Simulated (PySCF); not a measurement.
Geometry (Å), X unknown:
```json
{"atom": "X1", "x": "2.87", "y": "-1.41", "z": "-0.39"}
{"atom": "C2", "x": "0.91", "y": "-0.62", "z": "-0.25"}
{"atom": "C3", "x": "0.74", "y": "0.77", "z": "-0.32"}
{"atom": "C4", "x": "-0.56", "y": "1.26", "z": "-0.22"}
{"atom": "C5", "x": "-1.61", "y": "0.36", "z": "-0.07"}
{"atom": "C6", "x": "-1.32", "y": "-1.00", "z": "-0.01"}
{"atom": "N7", "x": "-0.08", "y": "-1.47", "z": "-0.10"}
{"atom": "H8", "x": "1.60", "y": "1.44", "z": "-0.44"}
{"atom": "H9", "x": "-0.74", "y": "2.34", "z": "-0.27"}
{"atom": "H10", "x": "-2.65", "y": "0.71", "z": "0.01"}
{"atom": "H11", "x": "-2.11", "y": "-1.74", "z": "0.11"}
```

Total charge 0, multiplicity 1, PBE0-D3(BJ)/def2-SVP geometry.

GIAO shieldings of the other atoms, PBE, x2c-TZVPall-2c with free s on X and pcSseg-1 elsewhere, two-component X2C with screened spin–orbit coupling, gas phase (PySCF).

```json
{"atoms": "N7", "spin-free (ppm)": "-103.8", "with spin–orbit (ppm)": "-108.0"}
{"atoms": "C2", "spin-free (ppm)": "9.8", "with spin–orbit (ppm)": "54.5"}
{"atoms": "C3", "spin-free (ppm)": "41.1", "with spin–orbit (ppm)": "39.3"}
{"atoms": "C4", "spin-free (ppm)": "41.1", "with spin–orbit (ppm)": "41.4"}
{"atoms": "C5", "spin-free (ppm)": "54.8", "with spin–orbit (ppm)": "54.9"}
{"atoms": "C6", "spin-free (ppm)": "26.4", "with spin–orbit (ppm)": "27.5"}
{"atoms": "H8", "spin-free (ppm)": "23.71", "with spin–orbit (ppm)": "23.46"}
{"atoms": "H9", "spin-free (ppm)": "23.92", "with spin–orbit (ppm)": "24.14"}
{"atoms": "H10", "spin-free (ppm)": "24.30", "with spin–orbit (ppm)": "24.22"}
{"atoms": "H11", "spin-free (ppm)": "22.86", "with spin–orbit (ppm)": "22.86"}
```

The difference holds spin–orbit coupling.

Question: What is X, and roughly what is its own shielding with spin–orbit coupling?

Answer: X is iodine (I); σ = 4251 ppm at X1. The compound is `Ic1ccccn1`, C5H4IN.

Run times: of two timed runs behind this (inputs of 11 atoms), the shorter took 29 s of wall time and the longer 1.8 min, on one thread of Arm Neoverse V1. The hosts were shared with other jobs.
